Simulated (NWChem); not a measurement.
System: AlAsH5F; SMILES of its parts [AsH3].[F][AlH2]

```xyz
8

Al    -0.6679     1.5090    -0.0308
H     -1.3867     1.8072     1.3694
H     -1.4518     1.3420    -1.4178
F      0.9695     1.9529    -0.1431
As    -0.0717    -1.0659     0.3860
H      0.8122    -1.4182     1.5767
H      0.7531    -1.7965    -0.6672
H     -1.1084    -2.1646     0.5983
```
Atoms are numbered in this order, from 1.

All runs: NWChem. Pople sets run with spherical d functions. The geometry was optimised at PBE-D3(BJ)/def2-SVP. Vzz is the largest principal value of the second derivative of the potential at the nucleus (NWChem prints the opposite sign); η is the asymmetry. Non-relativistic.

```json
[
 {"level": "Hartree-Fock/cc-pVTZ", "Vzz Al1 (a.u.)": "0.946", "η Al1": "0.45", "Vzz As5 (a.u.)": "-2.383", "η As5": "0.03", "relative time": "6"},
 {"level": "Hartree-Fock/6-31G*", "Vzz Al1 (a.u.)": "0.772", "η Al1": "0.44", "Vzz As5 (a.u.)": "-2.300", "η As5": "0.03", "relative time": "1"},
 {"level": "PBE/def2-SVP", "Vzz Al1 (a.u.)": "0.778", "η Al1": "0.52", "Vzz As5 (a.u.)": "-1.878", "η As5": "0.03", "relative time": "1"},
 {"level": "PBE/6-31G*", "Vzz Al1 (a.u.)": "0.759", "η Al1": "0.39", "Vzz As5 (a.u.)": "-1.689", "η As5": "0.03", "relative time": "1"}
]
```

Times are rough ratios from one shared machine.
